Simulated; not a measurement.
All-electron atom: neutral dysprosium in [Xe] 4f10 6s2. Method: scalar-relativistic Kohn-Sham, PW91, spin-polarised, spherical densities, finite nucleus; open shells are filled with parallel spins first (spin-orbit coupling, left out, can overturn this in heavy ions); Fermi nuclear charge, rms radius 5.2218 fm; computed with a radial shooting solver on a logarithmic mesh with Libxc functionals.

Local quantities along the radius. ELF = 1/(1 + alpha^2) is the electron localisation function; alpha = (tau - tau_W)/tau_unif compares the Pauli kinetic energy density with that of the uniform gas (summed over spins). tau is taken from the large components.

```
   r/bohr * ELF (the largest magnitude, 0.999, reaches the edge; | marks zero)
 0.001997 |                                                      *
 0.002772 |                                                      *
 0.003817 |                                                      *
 0.005257 |                                                      *
 0.007298 |                                                      *
  0.01005 |                                                     *
  0.01384 |                                                  *
  0.01921 |                                      *
  0.02646 |                    *
  0.03673 |                    *
  0.05058 |                                   *
  0.06965 |                                       *
  0.09669 |                        *
   0.1332 |                     *
   0.1834 |                                      *
   0.2546 |                               *
   0.3506 |            *
   0.4866 |                                     *
   0.6702 |                                 *
   0.9229 |                 *
    1.281 |                           *
    1.764 |                            *
    2.449 |        *
    3.373 |           *
    4.645 |                                              *
    6.448 |                                                    *
     8.88 |                                           *
    12.23 |*
```

On this mesh the ELF has minima near r = 0.031, 0.11, 0.35, 0.92, 2.9 bohr, which separate the shells, and maxima near 0.059 (0.73), 0.22 (0.73), 0.57 (0.72), 1.5 (0.58), 6.4 (0.96).

Cost: the run behind this took 0.44 s (wall time) on one thread of Arm Neoverse N1. The host was shared, so the time is rough.
